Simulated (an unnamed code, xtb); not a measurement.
# Isomers of C4H4BBrS in order of energy

6 gas-phase structures of C4H4BBrS, from a drawn sample of its isomers (lower ones may exist). Each was relaxed with GFN2-xTB:

A. `Bc1csc(Br)c1`, a singlet
B. `Bc1ccc(Br)s1`, a singlet
C. `Bc1sccc1Br`, a singlet
D. `Bc1cc(Br)cs1`, a singlet
E. `Bc1ccsc1Br`, a singlet
F. `Bc1cscc1Br`, a singlet

Problem. Make a reasoned guess at their ranking by r2SCAN-D4/def2-SVP single-point energy.

Solution. Calculated order at r2SCAN-D4/def2-SVP: C (0.0), D (0.6), B (1.3), F (5.0), E (6.7), A (6.7) kcal/mol. Less than 1 kcal/mol parts C and D; D and B; E and A, so the order within those pairs means little.

Energies above the lowest of each column, in kcal/mol; the last columns are at B3LYP/def2-SVP geometries:

```json
{"structure": "C", "GFN2-xTB": "0.0", "HF/STO-3G": "0.0", "r2SCAN-D4/def2-SVP": "0.0", "B3LYP/def2-SVP": "0.0", "CCSD(T)/def2-SVP + ΔMP2/def2-TZVPP": "0.0"}
{"structure": "D", "GFN2-xTB": "0.7", "HF/STO-3G": "0.4", "r2SCAN-D4/def2-SVP": "0.6", "B3LYP/def2-SVP": "0.0", "CCSD(T)/def2-SVP + ΔMP2/def2-TZVPP": "0.3"}
{"structure": "B", "GFN2-xTB": "3.0", "HF/STO-3G": "0.3", "r2SCAN-D4/def2-SVP": "1.3", "B3LYP/def2-SVP": "0.9", "CCSD(T)/def2-SVP + ΔMP2/def2-TZVPP": "1.7"}
{"structure": "F", "GFN2-xTB": "2.4", "HF/STO-3G": "1.8", "r2SCAN-D4/def2-SVP": "5.0", "B3LYP/def2-SVP": "4.2", "CCSD(T)/def2-SVP + ΔMP2/def2-TZVPP": "3.7"}
{"structure": "E", "GFN2-xTB": "4.8", "HF/STO-3G": "2.6", "r2SCAN-D4/def2-SVP": "6.7", "B3LYP/def2-SVP": "6.1", "CCSD(T)/def2-SVP + ΔMP2/def2-TZVPP": "5.9"}
{"structure": "A", "GFN2-xTB": "5.3", "HF/STO-3G": "2.3", "r2SCAN-D4/def2-SVP": "6.7", "B3LYP/def2-SVP": "5.5", "CCSD(T)/def2-SVP + ΔMP2/def2-TZVPP": "5.7"}
```

Every level run on C puts it lowest or level with the lowest. CCSD(T)/def2-SVP + ΔMP2/def2-TZVPP orders those it was run on as C (0.0), D (0.3), B (1.7), F (3.7), A (5.7), E (5.9) kcal/mol. Less than 1 kcal/mol parts C and D; A and E, so the order within those pairs means little. Flexible structures stand in one conformer each, not always the lowest. ΔMP2 is the change of the MP2 energy from the smaller to the larger basis.

Over these structures GFN2-xTB departs from r2SCAN-D4/def2-SVP by 1.3 kcal/mol on average once a common shift is removed. The r2SCAN-D4/def2-SVP energy: about 6.9 s on a shared host (unnamed code).

Hardware for the timed runs behind this: 2 threads of AMD EPYC (Zen 3). The machines were shared, and the unnamed code was a development build.
